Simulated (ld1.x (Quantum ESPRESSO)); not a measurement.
# Building the TM potential for Cf (PBEsol, scalar-relativistic).

Input for ld1.x (Quantum ESPRESSO) 7.5:

```
&input
   title='Cf', zed=98., rel=1, dft='PBESOL', iswitch=3,
   config='[Rn] 5f10 6d0 7s2 7p0',
   nld=4, rlderiv=3.25, eminld=-6.0, emaxld=5.0, deld=0.02
 /
 &inputp
   pseudotype=2, tm=.true., lloc=1,
   nlcc=.true.,
   file_pseudopw='Cf.UPF', file_wfcaegen='ae.wfc', file_wfcncgen='nc.wfc', file_beta='beta', file_chi='chi'
 /
4
6S  1  0   2.00   0.00  1.40  1.40  0.0
6D  3  2   0.00   0.00  3.00  3.00  0.0
5F  4  3  10.00   0.00  0.85  0.85  0.0
6P  2  1   6.00   0.00  2.10  2.10  0.0
 &test
   configts(1)='5f10 6s2 6p6 6d0 7s2 7p0'
 /
```

Command:

```bash
ld1.x < Cf.in > Cf.out
```

The program printed (shortened: banner, matrices, multipoles, cross overlaps and the repeated all-electron block are left out):

```
Program LD1 v.7.5
     --------------------------- All-electron run ----------------------------

     Cf
     scalar relativistic calculation

     atomic number is 98.00
     dft =PBESOL   lsd =0 sic =0 latt =0  beta=0.20 tr2=1.0E-14
     Exchange-correlation= PBESOL
                           (   1   4  10   8   0   0   0)
     mesh =1297 r(mesh) = 100.99111 a.u. xmin = -7.00 dx = 0.01250
     1 Ry =  13.60569312 eV, c = 137.03599908

     n l     nl                  e(Ry)          e(Ha)          e(eV)
     1 0     1S 1( 2.00)     -9980.6226     -4990.3113   -135793.2878
     2 0     2S 1( 2.00)     -1912.6744      -956.3372    -26023.2616
     2 1     2P 1( 6.00)     -1548.1082      -774.0541    -21063.0846
     3 0     3S 1( 2.00)      -492.4486      -246.2243     -6700.1051
     3 1     3P 1( 6.00)      -392.8576      -196.4288     -5345.0999
     4 0     4S 1( 2.00)      -129.9207       -64.9603     -1767.6610
     4 1     4P 1( 6.00)       -97.5172       -48.7586     -1326.7889
     3 2     3D 1(10.00)      -315.4404      -157.7202     -4291.7856
     5 0     5S 1( 2.00)       -29.5832       -14.7916      -402.4999
     5 1     5P 1( 6.00)       -19.2651        -9.6325      -262.1147
     4 2     4D 1(10.00)       -68.0516       -34.0258      -925.8896
     6 0     6S 1( 2.00)        -4.1438        -2.0719       -56.3789
     5 2     5D 1(10.00)        -9.2893        -4.6447      -126.3875
     4 3     4F 1(14.00)       -37.8651       -18.9325      -515.1805
     6 1     6P 1( 6.00)        -1.7782        -0.8891       -24.1933
     5 3     5F 1(10.00)        -0.3007        -0.1503        -4.0906
     6 2     6D 1( 0.00)        -0.0573        -0.0287        -0.7797
     7 0     7S 1( 2.00)        -0.2942        -0.1471        -4.0022
     7 1     7P 1( 0.00)        -0.0616        -0.0308        -0.8382

     final scf error:  4.6E-15 reached in  33 iterations

     Etot =  -65876.017129 Ry,  -32938.008565 Ha, -896288.873223 eV

     Ekin =   80009.381617 Ry,   40004.690809 Ha, 1088583.093246 eV
     Encl = -169130.685421 Ry,  -84565.342710 Ha,-2301140.203516 eV
     Eh   =   24290.566550 Ry,   12145.283275 Ha,  330489.994263 eV
     Exc  =   -1045.279876 Ry,    -522.639938 Ha,  -14221.757215 eV

     normalization and overlap integrals

     s(1S/1S) =  1.000000  <r> =   0.0124  <r2> =    0.0002  r(max) =   0.0072
     s(2S/2S) =  1.000000  <r> =   0.0519  <r2> =    0.0032  r(max) =   0.0435
     s(2P/2P) =  1.000000  <r> =   0.0494  <r2> =    0.0030  r(max) =   0.0379
     s(3S/3S) =  1.000000  <r> =   0.1342  <r2> =    0.0206  r(max) =   0.1243
     s(3P/3P) =  1.000000  <r> =   0.1401  <r2> =    0.0228  r(max) =   0.1291
     s(4S/4S) =  1.000000  <r> =   0.2887  <r2> =    0.0940  r(max) =   0.2767
     s(4P/4P) =  1.000000  <r> =   0.3141  <r2> =    0.1120  r(max) =   0.2982
     s(3D/3D) =  1.000000  <r> =   0.1278  <r2> =    0.0191  r(max) =   0.1057
     s(5S/5S) =  1.000000  <r> =   0.5886  <r2> =    0.3872  r(max) =   0.5641
     s(5P/5P) =  1.000000  <r> =   0.6670  <r2> =    0.4993  r(max) =   0.6313
     s(4D/4D) =  1.000000  <r> =   0.3248  <r2> =    0.1212  r(max) =   0.3020
     s(6S/6S) =  1.000000  <r> =   1.3007  <r2> =    1.8927  r(max) =   1.1794
     s(5D/5D) =  1.000000  <r> =   0.7732  <r2> =    0.6790  r(max) =   0.7065
     s(4F/4F) =  1.000000  <r> =   0.3157  <r2> =    0.1159  r(max) =   0.2567
     s(6P/6P) =  1.000000  <r> =   1.6598  <r2> =    3.1172  r(max) =   1.4406
     s(5F/5F) =  1.000000  <r> =   1.2035  <r2> =    1.8403  r(max) =   0.8737
     s(6D/6D) =  1.000000  <r> =   3.9164  <r2> =   19.7726  r(max) =   2.4050
     s(7S/7S) =  1.000000  <r> =   3.9159  <r2> =   17.4643  r(max) =   3.2872
     s(7P/7P) =  1.000000  <r> =   6.3410  <r2> =   46.8615  r(max) =   5.0281

     ------------------------ End of All-electron run ------------------------

     --------------------- Generating NC pseudopotential ---------------------

      Generating local pot.: lloc=1, matching radius rcloc =   2.1000

      Computing core charge for nlcc:

       r > 0.87 : true rho core
       r < 0.87 : rho core = a sin(br)/r    a=  46.68  b=   2.97

      Integrated core pseudo-charge :  20.80

      Wfc   6S  rcut= 1.405  Using Troullier-Martins method

      Wfc   6D  rcut= 2.974  Using Troullier-Martins method

      Wfc   5F  rcut= 0.852  Using Troullier-Martins method

     ------------------- End of pseudopotential generation -------------------

     Computing logarithmic derivative in   3.26677

       Warning: n=4, l=3 expected 0 nodes, found 1
       Setting wfc to zero for this iteration
       (This warning will only be printed once per wavefunction)

       Warning: n=3, l=1 expected 1 nodes, found 0
       Setting wfc to zero for this iteration
       (This warning will only be printed once per wavefunction)

     Computing logarithmic derivative in   3.26677
     Computing the partial wave expansion
     R is outside the sphere for l=    0 j= 0.00
       no projector for channel:   1
     R is outside the sphere for l=    2 j= 0.00
     R is outside the sphere for l=    3 j= 0.00

     ---------------------- Testing the pseudopotential ----------------------

     Cf
     scalar relativistic calculation

     atomic number is 98.00   valence charge is 20.00
     dft =PBESOL   lsd =0 sic =0 latt =0  beta=0.20 tr2=1.0E-14
     mesh =1297 r(mesh) = 100.99111 xmin = -7.00 dx = 0.01250

     n l     nl             e AE (Ry)        e PS (Ry)    De AE-PS (Ry)
     4 3     5F   1(10.00)       -0.30065       -0.29993       -0.00072
     1 0     6S   1( 2.00)       -4.14377       -4.14382        0.00005
     2 1     6P   1( 6.00)       -1.77818       -1.77818        0.00000
     3 2     6D   1( 0.00)       -0.05731       -0.05730       -0.00000
     2 0     7S   1( 2.00)       -0.29415       -0.32668        0.03253  !
     3 1     7P   1( 0.00)       -0.06161       -0.06161        0.00000

     eps = 8.0E-15  iter = 14

     Etot =  -65876.017129 Ry,  -32938.008565 Ha, -896288.873223 eV
     Etotps =  -304.438363 Ry,    -152.219181 Ha,   -4142.094937 eV

     Ekin =     185.400753 Ry,      92.700376 Ha,    2522.505748 eV
     Encl =    -513.760307 Ry,    -256.880154 Ha,   -6990.065076 eV
     Ehrt =     238.203558 Ry,     119.101779 Ha,    3240.924509 eV
     Ecxc =     -83.803347 Ry,     -41.901674 Ha,   -1140.202628 eV
     (Ecc =     -48.417308 Ry,     -24.208654 Ha,    -658.751040 eV)
     Epseu=    -130.479019 Ry,     -65.239509 Ha,   -1775.257490 eV

     ---------------------- End of pseudopotential test ----------------------
```

The potential misses its own reference levels by up to 0.4 eV. ld1.x takes every shell without a wave as core, so the model core holds the 7s electrons as well and exchange and correlation see them twice. This cancels in the reference configuration, but the file is broken for other ones, and its errors say nothing about a proper core correction.

Generation and configuration tests took about 2.1 s on one core of a shared server CPU.

Transferability test of the new file with ld1.x, input:

```
&input
   title='Cf', zed=98., rel=1, dft='PBESOL', iswitch=2,
   config='[Rn] 5f10 6d0 7s2 7p0'
 /
 &test
   file_pseudo='Cf.UPF', nconf=8,
   configts(1)='5f10 6s2 6p6 6d0 7s2 7p0',
   configts(2)='5f10 6s2 6p6 6d0 7s1 7p0',
   configts(3)='5f10 6s2 6p6 6d0 7s0 7p0',
   configts(4)='5f9 6s2 6p6 6d0 7s0 7p0',
   configts(5)='5f9 6s2 6p6 6d1 7s1 7p0',
   configts(6)='5f10 6s2 6p6 6d1 7s1 7p0',
   configts(7)='5f10 6s2 6p6 6d0 7s1 7p1',
   configts(8)='5f10 6s2 6p6 6d0 7s1.5 7p0'
 /
```

```bash
ld1.x < Cf.test.in > Cf.test.out
```

Pseudopotential blocks of its output, shortened (energy terms left out; the distinct warnings before each block abridged to one line each):

```
     Warning: n=3, l=1 expected 1 nodes, found 0
     Warning: n=4, l=3 expected 0 nodes, found 1
     ---------------------- Testing the pseudopotential ----------------------

     n l     nl             e AE (Ry)        e PS (Ry)    De AE-PS (Ry)
     4 3     5F   1(10.00)       -0.30065       -0.29993       -0.00072
     1 0     6S   1( 2.00)       -4.14377       -4.14382        0.00005
     2 1     6P   1( 6.00)       -1.77818       -1.77818        0.00000
     3 2     6D   1( 0.00)       -0.05731       -0.05730       -0.00000
     2 0     7S   1( 2.00)       -0.29415       -0.32668        0.03253  !
     3 1     7P   1( 0.00)       -0.06161       -0.06161        0.00000

     eps = 5.7E-15  iter = 13

     Etot =  -65876.017129 Ry,  -32938.008565 Ha, -896288.873222 eV
     Etotps =  -304.438363 Ry,    -152.219181 Ha,   -4142.094936 eV

     ---------------------- End of pseudopotential test ----------------------

          ---------------------- Testing the pseudopotential ----------------------

     n l     nl             e AE (Ry)        e PS (Ry)    De AE-PS (Ry)
     4 3     5F   1(10.00)       -0.78821       -0.82413        0.03592  !
     1 0     6S   1( 2.00)       -4.63508       -4.67066        0.03558  !
     2 1     6P   1( 6.00)       -2.26872       -2.30191        0.03318  !
     3 2     6D   1( 0.00)       -0.47471       -0.50831        0.03360  !
     2 0     7S   1( 1.00)       -0.68685       -0.76661        0.07975  !
     3 1     7P   1( 0.00)       -0.37098       -0.37098        0.00000

     eps = 9.6E-15  iter = 12

     Etot =  -65875.530921 Ry,  -32937.765461 Ha, -896282.258031 eV
     Etotps =  -303.896795 Ry,    -151.948397 Ha,   -4134.726530 eV
     dEtot_ae =       0.486208 Ry
     dEtot_ps =       0.541568 Ry,   Delta E=      -0.055360 Ry

     ---------------------- End of pseudopotential test ----------------------

          ---------------------- Testing the pseudopotential ----------------------

     n l     nl             e AE (Ry)        e PS (Ry)    De AE-PS (Ry)
     4 3     5F   1(10.00)       -1.34888       -1.42606        0.07719  !
     1 0     6S   1( 2.00)       -5.20133       -5.27488        0.07355  !
     2 1     6P   1( 6.00)       -2.83052       -2.89852        0.06800  !
     3 2     6D   1( 0.00)       -0.95983       -1.03104        0.07121  !
     2 0     7S   1( 0.00)       -1.11939       -1.25714        0.13774  !
     3 1     7P   1( 0.00)       -0.71830       -0.71830        0.00000

     eps = 2.9E-15  iter = 12

     Etot =  -65874.631178 Ry,  -32937.315589 Ha, -896270.016393 eV
     Etotps =  -302.888400 Ry,    -151.444200 Ha,   -4121.006623 eV
     dEtot_ae =       1.385951 Ry
     dEtot_ps =       1.549962 Ry,   Delta E=      -0.164011 Ry

     ---------------------- End of pseudopotential test ----------------------

          ---------------------- Testing the pseudopotential ----------------------

     n l     nl             e AE (Ry)        e PS (Ry)    De AE-PS (Ry)
     4 3     5F   1( 9.00)       -2.41699       -2.50224        0.08525  !
     1 0     6S   1( 2.00)       -6.23940       -6.31303        0.07363  !
     2 1     6P   1( 6.00)       -3.78438       -3.85508        0.07070  !
     3 2     6D   1( 0.00)       -1.71399       -1.78581        0.07182  !
     2 0     7S   1( 0.00)       -1.74730       -1.93933        0.19203  !
     3 1     7P   1( 0.00)       -1.22872       -0.42627       -0.80244  !

     eps = 8.5E-15  iter = 13

     Etot =  -65872.755576 Ry,  -32936.377788 Ha, -896244.497535 eV
     Etotps =  -300.934893 Ry,    -150.467447 Ha,   -4094.427805 eV
     dEtot_ae =       3.261553 Ry
     dEtot_ps =       3.503470 Ry,   Delta E=      -0.241917 Ry

     ---------------------- End of pseudopotential test ----------------------

          ---------------------- Testing the pseudopotential ----------------------

     n l     nl             e AE (Ry)        e PS (Ry)    De AE-PS (Ry)
     4 3     5F   1( 9.00)       -1.09551       -1.12691        0.03140  !
     1 0     6S   1( 2.00)       -4.90905       -4.93215        0.02311  !
     2 1     6P   1( 6.00)       -2.47905       -2.50277        0.02371  !
     3 2     6D   1( 1.00)       -0.57041       -0.59236        0.02195  !
     2 0     7S   1( 1.00)       -0.75024       -0.83704        0.08680  !
     3 1     7P   1( 0.00)       -0.40368       -0.40368        0.00000

     eps = 3.5E-15  iter = 16

     Etot =  -65875.109357 Ry,  -32937.554679 Ha, -896276.522360 eV
     Etotps =  -303.473116 Ry,    -151.736558 Ha,   -4128.962094 eV
     dEtot_ae =       0.907772 Ry
     dEtot_ps =       0.965246 Ry,   Delta E=      -0.057474 Ry

     ---------------------- End of pseudopotential test ----------------------

          ---------------------- Testing the pseudopotential ----------------------

     n l     nl             e AE (Ry)        e PS (Ry)    De AE-PS (Ry)
     4 3     5F   1(10.00)       -0.28912       -0.30657        0.01745  !
     1 0     6S   1( 2.00)       -4.12961       -4.14451        0.01490  !
     2 1     6P   1( 6.00)       -1.76703       -1.77953        0.01249  !
     3 2     6D   1( 1.00)       -0.05941       -0.06618        0.00677  !
     2 0     7S   1( 1.00)       -0.29621       -0.33685        0.04064  !
     3 1     7P   1( 0.00)       -0.07195       -0.07195        0.00000

     eps = 4.8E-15  iter = 19

     Etot =  -65875.780475 Ry,  -32937.890237 Ha, -896285.653380 eV
     Etotps =  -304.168344 Ry,    -152.084172 Ha,   -4138.421148 eV
     dEtot_ae =       0.236654 Ry
     dEtot_ps =       0.270018 Ry,   Delta E=      -0.033364 Ry

     ---------------------- End of pseudopotential test ----------------------

          BEWARE! Errors in PS-KS equations
     ---------------------- Testing the pseudopotential ----------------------

     n l     nl             e AE (Ry)        e PS (Ry)    De AE-PS (Ry)
     4 3     5F   1(10.00)       -0.43416       -0.82413        0.38997  !
     1 0     6S   1( 2.00)       -4.28052       -4.67066        0.39014  !
     2 1     6P   1( 6.00)       -1.91392       -2.30191        0.38798  !
     3 2     6D   1( 0.00)       -0.14938       -0.15268        0.00331
     2 0     7S   1( 1.00)       -0.37394       -0.76661        0.39266  !
     3 1     7P   1( 1.00)       -0.12200       -0.12200        0.00000

     eps = 4.1E-15  iter = 25

     Etot =  -65875.775060 Ry,  -32937.887530 Ha, -896285.579707 eV
     Etotps =  -304.018794 Ry,    -152.009397 Ha,   -4136.386419 eV
     dEtot_ae =       0.242069 Ry
     dEtot_ps =       0.419568 Ry,   Delta E=      -0.177499 Ry

     ---------------------- End of pseudopotential test ----------------------

          ---------------------- Testing the pseudopotential ----------------------

     n l     nl             e AE (Ry)        e PS (Ry)    De AE-PS (Ry)
     4 3     5F   1(10.00)       -0.53396       -0.55100        0.01704  !
     1 0     6S   1( 2.00)       -4.37872       -4.39619        0.01747  !
     2 1     6P   1( 6.00)       -2.01305       -2.02947        0.01642  !
     3 2     6D   1( 0.00)       -0.25562       -0.27149        0.01587  !
     2 0     7S   1( 1.50)       -0.48468       -0.53904        0.05436  !
     3 1     7P   1( 0.00)       -0.20919       -0.20919        0.00000

     eps = 4.3E-16  iter = 14

     Etot =  -65875.823162 Ry,  -32937.911581 Ha, -896286.234163 eV
     Etotps =  -304.222639 Ry,    -152.111319 Ha,   -4139.159862 eV
     dEtot_ae =       0.193967 Ry
     dEtot_ps =       0.215724 Ry,   Delta E=      -0.021757 Ry

     ---------------------- End of pseudopotential test ----------------------
```
